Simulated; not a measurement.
Reactions of `CN([SiH3])[SiH2]O`.

Program: an electronic-structure code. Geometries: PBE0-D4/def2-TZVP. ΔE: electronic, gas phase. CBS: MP2 limit from def2 TZ/QZ plus the TZ coupled-cluster correction, frozen cores. This one scheme is used for every species. DFT in def2-TZVPP. B3LYP here is the variant with VWN-RPA as its local correlation; programs differ in this. For Ge, Li outer-core shells are correlated without core-valence functions, which leaves a few kJ/mol of doubt a bond. Scalar relativity is left out up to krypton. One conformer a species, not always the lowest.

```csv
reaction,r2SCAN-D4 (kcal/mol),B3LYP-D4 (kcal/mol),PBE-D4 (kcal/mol),MP2/CBS(def2) (kcal/mol),CCSD(T)/CBS(def2) (kcal/mol)
`CN([SiH3])[SiH2]O` + `C=C1[SiH2]C1Cl` → `CN([SiH3])[SiH2]Cl` + `C=C1[SiH2]C1O`,16.7,17.7,12.6,24.6,21.9
`CN([SiH3])[SiH2]O` + `[Li][SH]` → `[Li][S]C` + `O[SiH2]N[SiH3]`,-0.9,-0.5,-0.7,-1.4,-0.8
`CN([SiH3])[SiH2]O` + `CO[SiH](O)O` → `CO[SiH](O)O[SiH2]O` + `CN[SiH3]`,-14.4,-14.8,-12.2,-13.4,-13.9
`CN([SiH3])[SiH2]O` + `F[SiH](Cl)Cl` → `O[SiH2][Si](F)(Cl)Cl` + `CN[SiH3]`,19.1,18.8,15.6,22.8,21.1
`CN([SiH3])[SiH2]O` + `C#C[SiH3]` → `C#C[SiH2]O` + `CN([SiH3])[SiH3]`,3.7,3.6,4.0,3.5,3.7
`CN([SiH3])[SiH2]O` + `C[CH]1[S][GeH2]1` → `[SiH3][CH]1[S][GeH2]1` + `CN(C)[SiH2]O`,17.3,17.2,15.8,18.1,17.6
`CN([SiH3])[SiH2]O` + `C=CS[Si](O)(O)O` → `O[SiH2]S[Si](O)(O)O` + `C=CN(C)[SiH3]`,-9.1,-7.5,-9.3,-7.2,-6.5
`CN([SiH3])[SiH2]O` + `N=C(N)O` → `N=C(N)O[SiH3]` + `CN[SiH2]O`,-7.0,-7.3,-5.9,-6.5,-6.8
`CN([SiH3])[SiH2]O` + `C=CN[SiH2]Cl` → `C=CN([SiH3])[SiH2]Cl` + `CN[SiH2]O`,4.2,4.0,4.0,3.0,3.3
`CN([SiH3])[SiH2]O` + `PS` → `O[SiH2]PS` + `CN[SiH3]`,10.6,11.6,8.4,12.5,12.3
```

Largest T1 diagnostic: 0.023, for `C=C1[SiH2]C1O`.

Wall times of runs on species here (3 to 15 atoms): PBE-D4/def2-TZVPP single point (28 runs), 0.66 to 7 s each on 2 to 4 threads, plus one NVIDIA H100 GPU for 5 of the runs; PBE0-D4/def2-TZVP vibrational analysis (18 runs), 5.5 s to 4 min each on 2 to 4 threads. They ran on various AMD EPYC, Arm Neoverse and Intel Xeon processors (where recorded). Some hosts and some GPUs were shared with other jobs. The program was a development build.
